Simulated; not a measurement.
Consider the formal exchange of groups at a Ga–Se bond: `[CH3][Ga]([F])[SeH]` + `BC` → `B[CH2][Ga]([CH3])[F]` + H₂Se.

Gas-phase electronic energies from the program, PBE0-D4/def2-TZVP geometries. CBS: MP2 limit from def2 TZ/QZ plus the TZ coupled-cluster correction, frozen cores. This one scheme is used for every species. For Ga, Se outer-core shells are correlated without core-valence functions, which leaves a few kJ/mol of doubt a bond. Scalar relativity is left out up to krypton. One conformer a species, not always the lowest.

`[CH3][Ga]([F])[SeH]`:

Cartesian coordinates in Å:
```
C -1.202 -0.601 0.559
Ga 0.486 0.167 -0.036
F 1.862 0.108 1.064
Se 1.015 1.189 -2.046
H -2.005 -0.387 -0.146
H -1.091 -1.683 0.657
H -1.459 -0.196 1.539
H 2.395 1.404 -1.591
```

`BC`:

```xyz
7

B     0.128   -0.628    0.602
C    -0.022    0.500   -0.448
H     0.455   -1.734    0.275
H    -0.143   -0.438    1.754
H     0.587    0.384   -1.346
H    -1.071    0.400   -0.781
H     0.067    1.515   -0.055
```

`B[CH2][Ga]([CH3])[F]`:

Cartesian coordinates in Å:
```
B 0.723 1.927 -0.007
C 1.440 0.592 -0.027
Ga -0.033 -0.642 0.505
C -1.519 -1.438 -0.472
F 0.136 -1.157 2.185
H 0.678 2.584 0.994
H 0.108 2.302 -0.968
H 2.195 0.404 0.738
H 1.721 0.201 -1.010
H -1.547 -2.514 -0.295
H -2.455 -1.014 -0.100
H -1.449 -1.245 -1.542
```

H₂Se:

Cartesian coordinates in Å:
```
Se -0.154 -0.515 -0.424
H 0.206 -0.426 0.995
H -0.052 0.941 -0.571
```

```tsv
species	CCSD(T)/CBS(def2) energy (Eh)
`[CH3][Ga]([F])[SeH]`	-4464.99266
`BC`	-65.83255
`B[CH2][Ga]([CH3])[F]`	-2128.89686
H₂Se	-2401.89790
```

Question: Work out ΔE.

Answer: ΔE = (-2128.89686) + (-2401.89790) − (-4464.99266) − (-65.83255) = 0.03045 Eh = +79.9 kJ/mol.

Largest T1 diagnostic among the species: 0.013.

In def2-TZVPP, CCSD(T) changes the Hartree–Fock value by −23.4 kJ/mol (the triples alone add −2.6 kJ/mol) and MP2 changes it by −21.8 kJ/mol. From PBE to PBE0 (25 % exact exchange), in def2-TZVPP and without D4, ΔE moves by +4.1 kJ/mol.

Wall times of runs on species here (3 to 12 atoms): PBE0-D4/def2-TZVPP single point (4 runs), 0.56 to 5.5 s each on 2 to 4 threads; CCSD(T)/def2-TZVPP single point (4 runs), 1.4 s to 4.4 min each on 2 to 4 threads, plus one NVIDIA H100 GPU for one of the runs; PBE0-D4/def2-TZVP relaxation (4 runs), 3.7 to 68 s each on 2 to 4 threads, plus one NVIDIA H100 GPU for one of the runs; PBE0-D4/def2-TZVP vibrational analysis (3 runs), 4.5 to 85 s each on 2 threads, plus one NVIDIA H100 GPU for one of the runs. They ran on AMD EPYC 7R13 or Arm Neoverse V2 (where recorded). Some hosts and some GPUs were shared with other jobs. The program was a development build.
